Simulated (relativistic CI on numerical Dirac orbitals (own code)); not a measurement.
Md⁴⁺: computed level list

These numbers are calculated, not measured: Dirac-Coulomb-Breit CI, orbitals from a KLI potential per configuration, a model potential for QED, valence Slater integrals scaled by 0.85 (own radial code, finite nucleus).

Configurations in the expansion (outside the closed core [Rn]): 5f11.

The lowest level is 5f11 4I°_15/2, with 89 % of that term; Hund's rules for 5f11 give 4I° with J = 15/2, in agreement.

| No. | Configuration | Term | J | E (eV) | % | Next component (%) | jj configuration (%) |
| --- | --- | --- | --- | --- | --- | --- | --- |
| 1 | 5f11 | 4I° | 15/2 | 0.0000 | 89 | 11 2K° | 5f7/2^5 (89) |
| 2 | 5f11 | 2G° | 9/2 | 1.2419 | 42 | 37 4F° | 5f7/2^5 (97) |
| 3 | 5f11 | 2H° | 11/2 | 1.5210 | 54 | 23 4G° | 5f7/2^5 (81) |
| 4 | 5f11 | 4I° | 13/2 | 1.8234 | 97 | 3 2K° | 5f5/2^5 5f7/2^6 (96) |
| 5 | 5f11 | 2P° | 3/2 | 1.9598 | 35 | 30 2D° | 5f7/2^5 (95) |
| 6 | 5f11 | 4I° | 9/2 | 2.8547 | 34 | 32 4F° | 5f5/2^5 5f7/2^6 (92) |
| 7 | 5f11 | 2D° | 5/2 | 3.0017 | 48 | 40 4F° | 5f7/2^5 (67) |
| 8 | 5f11 | 4G° | 11/2 | 3.1725 | 48 | 47 4I° | 5f5/2^5 5f7/2^6 (65) |
| 9 | 5f11 | 4F° | 7/2 | 3.2675 | 83 | 12 2G° | 5f5/2^5 5f7/2^6 (85) |
| 10 | 5f11 | 4S° | 3/2 | 3.4900 | 46 | 29 4F° | 5f5/2^5 5f7/2^6 (96) |
| 11 | 5f11 | 2G° | 7/2 | 3.6834 | 35 | 32 4G° | 5f7/2^5 (59) |
| 12 | 5f11 | 2K° | 15/2 | 3.7423 | 76 | 14 2L° | 5f5/2^5 5f7/2^6 (83) |
| 13 | 5f11 | 4G° | 9/2 | 3.9429 | 61 | 18 4F° | 5f5/2^5 5f7/2^6 (90) |
| 14 | 5f11 | 2H° | 11/2 | 4.4814 | 52 | 32 4I° | 5f5/2^4 5f7/2^7 (73) |
| 15 | 5f11 | 2D° | 5/2 | 4.4927 | 41 | 28 4D° | 5f5/2^5 5f7/2^6 (67) |
| 16 | 5f11 | 2P° | 1/2 | 4.5919 | 85 | 15 4D° | 5f5/2^5 5f7/2^6 (97) |
| 17 | 5f11 | 2K° | 13/2 | 4.7084 | 57 | 42 2I° | 5f5/2^5 5f7/2^6 (87) |
| 18 | 5f11 | 4I° | 9/2 | 4.9141 | 41 | 27 4G° | 5f5/2^4 5f7/2^7 (76) |
| 19 | 5f11 | 4F° | 3/2 | 4.9455 | 30 | 23 2D° | 5f5/2^5 5f7/2^6 (67) |
| 20 | 5f11 | 4G° | 5/2 | 5.0675 | 50 | 20 2F° | 5f5/2^5 5f7/2^6 (87) |
| 21 | 5f11 | 4D° | 7/2 | 5.1647 | 76 | 11 2G° | 5f5/2^5 5f7/2^6 (75) |
| 22 | 5f11 | 2I° | 11/2 | 5.1821 | 56 | 34 2H° | 5f5/2^5 5f7/2^6 (90) |
| 23 | 5f11 | 2L° | 17/2 | 5.3046 | 100 |  | 5f5/2^5 5f7/2^6 (100) |
| 24 | 5f11 | 4G° | 7/2 | 5.8522 | 47 | 44 2G° | 5f5/2^4 5f7/2^7 (92) |
| 25 | 5f11 | 2D° | 5/2 | 5.9608 | 49 | 29 4F° | 5f5/2^4 5f7/2^7 (91) |
| 26 | 5f11 | 2H° | 9/2 | 6.2390 | 80 | 19 2G° | 5f5/2^5 5f7/2^6 (77) |
| 27 | 5f11 | 4D° | 3/2 | 6.2422 | 37 | 21 2P° | 5f5/2^4 5f7/2^7 (70) |
| 28 | 5f11 | 2I° | 13/2 | 6.4109 | 58 | 40 2K° | 5f5/2^4 5f7/2^7 (83) |
| 29 | 5f11 | 2D° | 3/2 | 7.0171 | 43 | 24 2P° | 5f5/2^4 5f7/2^7 (83) |
| 30 | 5f11 | 2L° | 15/2 | 7.1076 | 86 | 14 2K° | 5f5/2^4 5f7/2^7 (94) |
| 31 | 5f11 | 2H° | 9/2 | 7.1661 | 50 | 23 2G° | 5f5/2^3 5f7/2^8 (84) |
| 32 | 5f11 | 4D° | 5/2 | 7.3088 | 45 | 27 2D° | 5f5/2^4 5f7/2^7 (88) |
| 33 | 5f11 | 4D° | 1/2 | 7.3640 | 85 | 15 2P° | 5f5/2^4 5f7/2^7 (97) |
| 34 | 5f11 | 2F° | 7/2 | 7.5509 | 56 | 16 4G° | 5f5/2^4 5f7/2^7 (77) |
| 35 | 5f11 | 2H° | 11/2 | 7.5753 | 55 | 41 2I° | 5f5/2^4 5f7/2^7 (97) |
| 36 | 5f11 | 2G° | 7/2 | 8.0069 | 79 | 21 2F° | 5f5/2^5 5f7/2^6 (82) |
| 37 | 5f11 | 2D° | 3/2 | 9.1753 | 62 | 21 4D° | 5f5/2^3 5f7/2^8 (85) |
| 38 | 5f11 | 2F° | 5/2 | 9.3327 | 72 | 17 2D° | 5f5/2^5 5f7/2^6 (52) |
| 39 | 5f11 | 2G° | 9/2 | 9.3611 | 85 | 13 2H° | 5f5/2^4 5f7/2^7 (78) |
| 40 | 5f11 | 2F° | 5/2 | 11.4474 | 89 | 5 4G° | 5f5/2^3 5f7/2^8 (51) |
| 41 | 5f11 | 2F° | 7/2 | 12.2965 | 92 | 7 2G° | 5f5/2^4 5f7/2^7 (89) |

Energies count from the lowest computed level; ° marks odd parity. Filled j subshells are mostly left out of the jj labels.

The mean weight of the leading LS term, summed over parents, in these 41 levels is 61 %, and that of the leading jj configuration (from the same eigenvectors) 83 %, so jj coupling describes them better and the LS labels are nominal.

One configuration and one scale for all Slater integrals: terms of lower spin can come out thousands of cm⁻¹ low, and their order can be wrong.

LS names give the leading component of a level, which can be under half, so a name can repeat, a term be missing and a line seem to break the LS rules.

Time and hardware: the run behind this took 0.13 s of wall time on one thread (processor not recorded).
